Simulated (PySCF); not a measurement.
C₅H₆O₂. Atoms are numbered in the order given.

```xyz
13

C      2.2888    -0.7265    -0.7332
C      1.3539    -0.6448     0.0362
C      0.2011    -0.5647     0.8799
C     -1.1578    -0.4879     0.1872
O     -1.1652    -0.3403    -1.1877
C     -0.6439     0.7140     0.9084
O     -0.2913     1.7974     0.1567
H      3.1412    -0.7817    -1.3846
H      0.2428    -1.1455     1.8071
H     -1.9787    -1.0862     0.6005
H     -0.4728    -0.9021    -1.5640
H     -1.0697     0.9747     1.8826
H     -0.4634     1.5433    -0.7647
```
Charge 0, spin multiplicity 1.

Coordinates come from a PBE0-D3(BJ)/def2-SVP optimisation. The structure was generated by enumeration; whether it is a known compound was not checked. The values are those of a single conformer.

Calculation: PBE/def2-TZVP (PySCF).

ESP charges are fitted to the potential on shells at 1.4 to 2.0 van der Waals radii. Atomic charges (e):

| atom | Löwdin | IAO | ESP fit | meta-Löwdin |
|---|---|---|---|---|
| C1 | … | -0.26 | -0.59 | -0.24 |
| C2 | -0.11 | -0.03 | 0.21 | -0.04 |
| C3 | -0.20 | -0.22 | -0.25 | -0.17 |
| C4 | -0.32 | 0.04 | -0.05 | 0.07 |
| O5 | … | -0.51 | -0.49 | -0.49 |
| C6 | -0.32 | 0.07 | 0.24 | 0.10 |
| O7 | … | -0.51 | -0.53 | -0.48 |
| H8 | 0.13 | 0.20 | 0.34 | 0.17 |
| H9 | … | 0.18 | 0.14 | 0.15 |
| H10 | … | 0.15 | 0.12 | 0.12 |
| H11 | 0.19 | 0.37 | 0.39 | 0.35 |
| H12 | … | 0.16 | 0.07 | 0.13 |
| H13 | 0.18 | 0.35 | 0.39 | 0.34 |

Question: What belongs in the gaps? (An estimate is asked for; the answer gives what the named calculation found.)

Answer: 
- C1, Löwdin: -0.11
- O5, Löwdin: 0.05
- O7, Löwdin: 0.06
- H9, Löwdin: 0.17
- H10, Löwdin: 0.13
- H12, Löwdin: 0.14

Question: Give the Mayer and Wiberg (Löwdin basis) orders of the bonds. (Estimate from the structure and the level; the computed values follow.)

Answer: 
```
bond    Mayer  Wiberg
------  -----  ------
C1–C2    2.59    2.89
C2–C3    1.28    1.31
C3–C4    0.88    1.11
C4–O5    1.12    1.62
C3–C6    0.84    1.10
C4–C6    0.94    1.19
C6–O7    1.19    1.69
C1–H8    1.00    0.92
C3–H9    0.93    0.79
C4–H10   0.96    0.84
O5–H11   0.86    0.98
C6–H12   0.96    0.83
O7–H13   0.85    0.96
```
